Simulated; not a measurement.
FH₄N₂Y (`[NH2][Y]([NH2])[F]`). Charge 0, multiplicity 1. Y takes the def2 core potential.

```csv
atom,x (Å),y (Å),z (Å)
N1,0.036,0.493,-1.811
Y2,0.636,0.279,0.238
N3,-0.675,-0.771,1.573
F4,2.383,1.037,0.888
H5,0.543,0.956,-2.556
H6,-0.820,0.147,-2.229
H7,-0.533,-0.955,2.559
H8,-1.570,-1.186,1.338
```

(1) List the harmonic frequencies (cm⁻¹, unscaled) at PBE0-D4/def2-TZVP. (An estimate is asked.)

(2) Is this a minimum?

(3) Give the ideal-gas thermochemistry at 298.15 K and 1 bar (rigid rotor, harmonic oscillator; point group C2v, symmetry number 2).

(4) Rotational constants (cm⁻¹)?

## Answers

(1) Computed: 60, 121, 129, 309, 328, 394, 448, 525, 535, 551, 575, 582, 1555, 1559, 3530, 3531, 3613, 3614.

(2) Yes, all 18 modes are real.

(3) Zero-point energy 131.3 kJ/mol; H(298) − E = 153.1 kJ/mol; entropy 349.6 J/(mol·K), of which translation 170.5, rotation 105.3, vibration 73.8; G(298) − E = 48.9 kJ/mol. Modes under 100 cm⁻¹ are hindered rotations or soft bends, so the harmonic entropy is rough.

(4) 0.1427, 0.1393, 0.07049.

Wall times of runs on this molecule (8 atoms): PBE0-D4/def2-TZVP relaxation, 21 s; PBE0-D4/def2-TZVP vibrational analysis, 65 s. They ran on 4 threads (processor not recorded). The program was a development build.
